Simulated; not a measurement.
Relaxation of Si(NCO)4 (SiC₄N₄O₄) with RKS r2SCAN-D4/def2-SVP.

```sh
$ dft run in.yaml --threads 2 --pin off --events-out ev --progress --plain --max-ram 31744MiB --backend cuda --devices 0, --max-vram 18GiB
```

```yaml
crystal:
  periodic: [false, false, false]
  atoms:
    - {symbol: Si, position_ang: [-0.001840, -0.001910, -0.004250]}
    - {symbol: N, position_ang: [0.131990, 0.087280, 1.695550]}
    - {symbol: C, position_ang: [-0.263570, 0.061040, 2.817940]}
    - {symbol: O, position_ang: [-0.561000, 0.050410, 3.929380]}
    - {symbol: N, position_ang: [1.618950, 0.014960, -0.539080]}
    - {symbol: C, position_ang: [2.509200, 0.075670, -1.326390]}
    - {symbol: O, position_ang: [3.425080, 0.126490, -2.020950]}
    - {symbol: N, position_ang: [-0.926320, 1.285530, -0.639580]}
    - {symbol: C, position_ang: [-1.157350, 2.422130, -0.907470]}
    - {symbol: O, position_ang: [-1.461070, 3.491480, -1.203910]}
    - {symbol: N, position_ang: [-0.830860, -1.395400, -0.538550]}
    - {symbol: C, position_ang: [-1.086250, -2.557340, -0.579670]}
    - {symbol: O, position_ang: [-1.396960, -3.660340, -0.683030]}
basis:
  gaussian: {orbitals: def2-SVP}
hamiltonian: {xc: r2scan, dispersion: d4}
scf: {lower_state_search: "off"}
output: {orbitals: {seedname: orbitals}}
relax: {f_tol: 0.03, max_steps: 70}
```

Hardware: 2 threads of AMD EPYC 7R13 on a shared host and a share (18 GiB) of an NVIDIA H100 80GB HBM3. Wall time 21 s, peak host memory 0.85 GiB.

Positions (Å) and forces (eV/Å) at steps 1, 2, 3, 4, 6, 7, 8, 9, 10, 11, 12, 13, 15 of 15:

```xyz
13
step=1 energy=-26152.0244 eV
Si   -0.002   -0.002   -0.004    0.009   -0.001   -0.018
N     0.132    0.087    1.696    0.186   -0.050   -2.069
C    -0.264    0.061    2.818    0.157    0.038    0.056
O    -0.561    0.050    3.929   -0.649   -0.041    1.919
N     1.619    0.015   -0.539   -1.840   -0.053    0.961
C     2.509    0.076   -1.326    0.093   -0.029    0.130
O     3.425    0.126   -2.021    1.542    0.104   -1.328
N    -0.926    1.286   -0.640    0.853   -1.783    0.672
C    -1.157    2.422   -0.907   -0.166   -0.051   -0.065
O    -1.461    3.491   -1.204   -0.416    1.941   -0.470
N    -0.831   -1.395   -0.539    0.798    1.861    0.434
C    -1.086   -2.557   -0.580   -0.113    0.042   -0.140
O    -1.397   -3.660   -0.683   -0.455   -1.978   -0.081
13
step=2 energy=-26152.1894 eV
Si   -0.002   -0.002   -0.005    0.004    0.000   -0.010
N     0.107    0.083    1.695   -0.299   -0.064   -0.079
C    -0.303    0.056    2.832    0.247    0.046   -0.006
O    -0.618    0.044    3.955   -0.107   -0.016    0.021
N     1.609    0.017   -0.562   -0.187    0.038   -0.236
C     2.508    0.078   -1.368    0.083   -0.033    0.223
O     3.429    0.129   -2.084   -0.019    0.012   -0.104
N    -0.908    1.300   -0.631    0.279    0.111    0.120
C    -1.136    2.457   -0.898   -0.203   -0.151   -0.077
O    -1.433    3.547   -1.192    0.078    0.081    0.030
N    -0.815   -1.408   -0.524    0.214   -0.080    0.226
C    -1.067   -2.590   -0.561   -0.146    0.129   -0.177
O    -1.372   -3.712   -0.657    0.057   -0.072    0.070
13
step=3 energy=-26152.1990 eV
Si   -0.001   -0.002   -0.005    0.001   -0.001   -0.006
N     0.092    0.081    1.694   -0.248   -0.051    0.008
C    -0.322    0.054    2.830    0.215    0.041    0.034
O    -0.647    0.041    3.952   -0.064   -0.012   -0.079
N     1.603    0.018   -0.576   -0.088    0.035   -0.223
C     2.499    0.078   -1.385    0.111   -0.027    0.177
O     3.415    0.130   -2.109   -0.096    0.005   -0.026
N    -0.896    1.309   -0.626    0.198    0.153    0.072
C    -1.122    2.467   -0.891   -0.194   -0.101   -0.081
O    -1.410    3.562   -1.180    0.091   -0.025    0.051
N    -0.805   -1.415   -0.515    0.144   -0.130    0.170
C    -1.054   -2.598   -0.550   -0.145    0.078   -0.162
O    -1.352   -3.724   -0.639    0.075    0.036    0.067
13
step=4 energy=-26152.2372 eV
Si    0.000   -0.001   -0.004    0.000    0.000    0.000
N     0.051    0.074    1.692    0.002    0.004   -0.015
C    -0.233    0.076    2.863    0.009    0.001   -0.013
O    -0.479    0.082    4.005    0.013    0.004    0.026
N     1.587    0.021   -0.609   -0.013   -0.005    0.008
C     2.562    0.064   -1.314   -0.011   -0.001    0.014
O     3.525    0.103   -1.975    0.030   -0.002    0.001
N    -0.859    1.331   -0.612    0.003   -0.011    0.007
C    -1.209    2.440   -0.928    0.001   -0.018    0.003
O    -1.572    3.504   -1.246   -0.024    0.014   -0.013
N    -0.779   -1.432   -0.486    0.007    0.013    0.000
C    -1.121   -2.579   -0.620    0.002    0.019   -0.002
O    -1.473   -3.683   -0.768   -0.019   -0.017   -0.016
13
step=6 energy=-26152.2442 eV rejected
Si   -0.001    0.000    0.000    0.001   -0.001    0.001
N     0.041    0.079    1.693   -0.049    0.017    0.663
C    -0.071    0.112    2.896    0.024    0.002   -0.061
O    -0.165    0.147    4.066    0.049   -0.017   -0.581
N     1.583    0.015   -0.606    0.510    0.015   -0.261
C     2.649    0.040   -1.175   -0.031   -0.003    0.037
O     3.691    0.063   -1.713   -0.454   -0.011    0.238
N    -0.852    1.334   -0.607   -0.279    0.561   -0.216
C    -1.348    2.370   -0.987    0.009   -0.063    0.015
O    -1.842    3.367   -1.362    0.244   -0.495    0.184
N    -0.775   -1.430   -0.481   -0.247   -0.567   -0.137
C    -1.229   -2.522   -0.734    0.009    0.058   -0.001
O    -1.680   -3.575   -0.989    0.212    0.503    0.120
13
step=7 energy=-26152.2529 eV
Si    0.000   -0.001   -0.002    0.000   -0.001    0.000
N     0.048    0.077    1.693   -0.014   -0.001    0.052
C    -0.117    0.104    2.885    0.009   -0.001   -0.066
O    -0.260    0.132    4.045    0.013    0.002   -0.003
N     1.586    0.018   -0.605    0.039    0.003   -0.032
C     2.624    0.045   -1.214   -0.057   -0.002    0.034
O     3.641    0.070   -1.790    0.005   -0.001    0.011
N    -0.858    1.332   -0.609   -0.014    0.052   -0.015
C    -1.310    2.389   -0.968    0.025   -0.060    0.021
O    -1.763    3.406   -1.323   -0.009   -0.009   -0.004
N    -0.778   -1.429   -0.486   -0.014   -0.053   -0.004
C    -1.197   -2.537   -0.703    0.024    0.064    0.012
O    -1.616   -3.605   -0.925   -0.008    0.007   -0.008
13
step=8 energy=-26152.2558 eV
Si   -0.001    0.000   -0.001    0.002   -0.001    0.000
N     0.045    0.076    1.692   -0.023    0.010    0.248
C    -0.068    0.115    2.892    0.005   -0.001   -0.055
O    -0.166    0.154    4.058    0.026   -0.006   -0.191
N     1.584    0.019   -0.605    0.201    0.003   -0.107
C     2.648    0.038   -1.171   -0.044   -0.002    0.025
O     3.687    0.056   -1.708   -0.151   -0.003    0.089
N    -0.856    1.333   -0.608   -0.104    0.214   -0.077
C    -1.351    2.365   -0.984    0.023   -0.049    0.019
O    -1.842    3.361   -1.354    0.073   -0.169    0.056
N    -0.776   -1.429   -0.484   -0.091   -0.219   -0.052
C    -1.228   -2.518   -0.737    0.021    0.051    0.011
O    -1.676   -3.569   -0.990    0.064    0.171    0.034
13
step=9 energy=-26152.2572 eV
Si    0.000    0.000   -0.001   -0.002    0.000    0.000
N     0.050    0.077    1.692   -0.034    0.002    0.178
C    -0.055    0.117    2.892    0.008   -0.001   -0.026
O    -0.144    0.157    4.058    0.018   -0.004   -0.150
N     1.586    0.018   -0.601    0.136    0.004   -0.093
C     2.653    0.037   -1.159   -0.019    0.000    0.017
O     3.697    0.055   -1.688   -0.121   -0.003    0.068
N    -0.859    1.329   -0.608   -0.062    0.170   -0.053
C    -1.361    2.357   -0.988    0.010   -0.029    0.007
O    -1.859    3.348   -1.362    0.059   -0.133    0.047
N    -0.778   -1.427   -0.487   -0.055   -0.171   -0.026
C    -1.237   -2.511   -0.745    0.008    0.029    0.004
O    -1.692   -3.557   -1.003    0.053    0.135    0.028
13
step=10 energy=-26152.2594 eV
Si   -0.001    0.000   -0.001    0.007   -0.002    0.001
N     0.051    0.077    1.692   -0.043   -0.002    0.062
C    -0.028    0.119    2.893    0.028    0.005    0.020
O    -0.090    0.162    4.060   -0.004   -0.005   -0.085
N     1.585    0.018   -0.600    0.045    0.005   -0.063
C     2.663    0.036   -1.134    0.024   -0.001    0.022
O     3.718    0.053   -1.639   -0.075   -0.001    0.027
N    -0.860    1.330   -0.608   -0.001    0.070   -0.008
C    -1.380    2.343   -0.999   -0.034    0.000   -0.018
O    -1.898    3.319   -1.384    0.047   -0.069    0.033
N    -0.778   -1.427   -0.488   -0.007   -0.072    0.008
C    -1.254   -2.498   -0.759   -0.029   -0.001   -0.024
O    -1.727   -3.532   -1.033    0.042    0.073    0.026
13
step=11 energy=-26152.2613 eV
Si    0.004   -0.001    0.000   -0.031    0.010   -0.001
N     0.049    0.077    1.693   -0.014   -0.007    0.064
C     0.011    0.126    2.895    0.032    0.001    0.016
O    -0.014    0.174    4.063   -0.010   -0.003   -0.086
N     1.589    0.019   -0.604    0.044   -0.001   -0.043
C     2.686    0.035   -1.098    0.034   -0.003    0.015
O     3.757    0.051   -1.569   -0.096    0.000    0.031
N    -0.857    1.328   -0.605   -0.019    0.109   -0.031
C    -1.413    2.315   -1.013   -0.014   -0.013   -0.010
O    -1.962    3.267   -1.413    0.050   -0.075    0.037
N    -0.776   -1.426   -0.486   -0.013   -0.110   -0.007
C    -1.286   -2.475   -0.784   -0.012    0.003   -0.017
O    -1.788   -3.489   -1.081    0.048    0.090    0.032
13
step=12 energy=-26152.2614 eV
Si   -0.006    0.002   -0.001    0.046   -0.013    0.005
N     0.048    0.077    1.692   -0.039    0.011    0.186
C     0.060    0.128    2.895   -0.001    0.003   -0.022
O     0.074    0.179    4.064   -0.001   -0.009   -0.162
N     1.579    0.019   -0.602    0.193    0.011   -0.108
C     2.695    0.032   -1.054   -0.038    0.003    0.021
O     3.782    0.045   -1.489   -0.143   -0.003    0.056
N    -0.859    1.336   -0.607   -0.073    0.122   -0.044
C    -1.443    2.299   -1.033   -0.018   -0.005   -0.004
O    -2.015    3.232   -1.447    0.092   -0.135    0.063
N    -0.775   -1.430   -0.485   -0.087   -0.143   -0.035
C    -1.309   -2.460   -0.808   -0.013    0.017   -0.005
O    -1.831   -3.458   -1.125    0.083    0.140    0.048
13
step=13 energy=-26152.2624 eV
Si    0.001    0.000    0.000   -0.006    0.001    0.000
N     0.047    0.077    1.693   -0.013    0.002    0.096
C     0.045    0.128    2.895    0.016    0.002    0.010
O     0.050    0.179    4.064   -0.007   -0.005   -0.109
N     1.584    0.020   -0.605    0.079    0.001   -0.048
C     2.696    0.034   -1.067    0.018   -0.001    0.009
O     3.778    0.048   -1.511   -0.101   -0.001    0.035
N    -0.856    1.332   -0.605   -0.026    0.076   -0.024
C    -1.436    2.298   -1.027   -0.018    0.003   -0.010
O    -2.004    3.234   -1.438    0.051   -0.074    0.036
N    -0.774   -1.428   -0.484   -0.023   -0.076   -0.011
C    -1.305   -2.460   -0.802   -0.015   -0.007   -0.014
O    -1.825   -3.461   -1.115    0.046    0.079    0.029
13
step=15 energy=-26152.2629 eV
Si    0.000    0.000    0.000    0.000    0.000    0.000
N     0.044    0.077    1.693    0.000    0.000    0.000
C     0.057    0.131    2.894    0.001    0.000    0.000
O     0.072    0.182    4.062    0.001    0.000    0.000
N     1.583    0.019   -0.607    0.000    0.000    0.000
C     2.699    0.032   -1.056    0.000    0.000    0.000
O     3.784    0.045   -1.489    0.000    0.000    0.001
N    -0.853    1.334   -0.605    0.000    0.000    0.000
C    -1.444    2.291   -1.030   -0.001    0.000    0.000
O    -2.021    3.221   -1.443   -0.001   -0.001    0.000
N    -0.773   -1.430   -0.481    0.000    0.000    0.000
C    -1.312   -2.454   -0.809    0.000    0.000    0.000
O    -1.837   -3.448   -1.129    0.000    0.001   -0.001
```
